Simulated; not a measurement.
Bh II, 106 electrons, occupied as [Rn] 5f14 6d4 7s2 (the NIST ground configuration). All-electron calculation, scalar-relativistic Kohn-Sham, BP86, spin-unpolarised, spherical densities, finite nucleus; Fermi nuclear charge, rms radius 5.97 fm (estimated from 0.836 A^(1/3) + 0.57 fm). Program: a radial shooting solver on a logarithmic mesh with Libxc functionals.

Local quantities along the radius. ELF = 1/(1 + alpha^2) is the electron localisation function; alpha = (tau - tau_W)/tau_unif compares the Pauli kinetic energy density with that of the uniform gas; -r V(r) is the screened charge that the Kohn-Sham potential presents (atomic units). tau is taken from the large components.

r (bohr),ELF,alpha,-r V(r)
0.0005463,1.000,0.01268,106.6
0.0006411,1.000,0.01387,106.5
0.0007464,1.000,0.01521,106.4
0.0008759,1.000,0.01691,106.3
0.00102,1.000,0.01888,106.2
0.001197,1.000,0.02142,106.0
0.001393,0.999,0.02445,105.9
0.001635,0.999,0.02849,105.7
0.001903,0.999,0.03345,105.4
0.002233,0.998,0.04033,105.1
0.0026,0.998,0.04913,104.8
0.003051,0.996,0.06190,104.5
0.003552,0.994,0.07905,104.0
0.004135,0.989,0.1037,103.6
0.004852,0.980,0.1424,103.0
0.005649,0.962,0.1984,102.4
0.006629,0.922,0.2903,101.7
0.007717,0.847,0.4258,100.9
0.009056,0.709,0.6404,99.95
0.01054,0.543,0.9170,98.93
0.01237,0.399,1.227,97.72
0.0144,0.337,1.402,96.42
0.0169,0.360,1.334,94.89
0.01968,0.457,1.089,93.28
0.02309,0.599,0.8182,91.39
0.02688,0.706,0.6460,89.39
0.0313,0.751,0.5753,87.17
0.03673,0.725,0.6152,84.59
0.04275,0.617,0.7877,81.91
0.05017,0.446,1.115,78.82
0.05841,0.351,1.361,75.63
0.06854,0.401,1.222,72.06
0.0798,0.555,0.8952,68.46
0.09364,0.681,0.6850,64.43
0.109,0.682,0.6827,60.38
0.1279,0.536,0.9305,55.94
0.1489,0.359,1.338,51.58
0.1734,0.361,1.331,47.18
0.2035,0.554,0.8969,42.58
0.2369,0.692,0.6664,38.23
0.278,0.681,0.6847,33.78
0.3236,0.506,0.9876,29.75
0.3797,0.302,1.521,25.70
0.4421,0.361,1.330,22.13
0.5188,0.581,0.8486,18.61
0.6039,0.644,0.7432,15.46
0.7087,0.580,0.8508,12.50
0.8251,0.494,1.011,10.10
0.9682,0.462,1.079,8.031
1.127,0.484,1.033,6.452
1.312,0.494,1.012,5.187
1.54,0.446,1.115,4.142
1.793,0.375,1.292,3.383
2.104,0.342,1.387,2.797
2.449,0.366,1.315,2.400
2.874,0.401,1.221,2.097
3.346,0.381,1.274,1.877
3.926,0.275,1.623,1.685
4.571,0.135,2.530,1.503
5.364,0.037,5.100,1.304
6.245,0.006,12.40,1.240
7.328,0.001,40.47,1.233
8.531,0.000,163.3,1.184

On this mesh the ELF has minima near r = 0.014, 0.058, 0.15, 0.38, 2.1 bohr, which separate the shells, and maxima near 0.031 (0.75), 0.11 (0.68), 0.24 (0.69), 0.60 (0.64), 1.3 (0.49), 2.9 (0.40).

The calculation behind this took 0.19 s of wall time on one thread (processor not recorded).
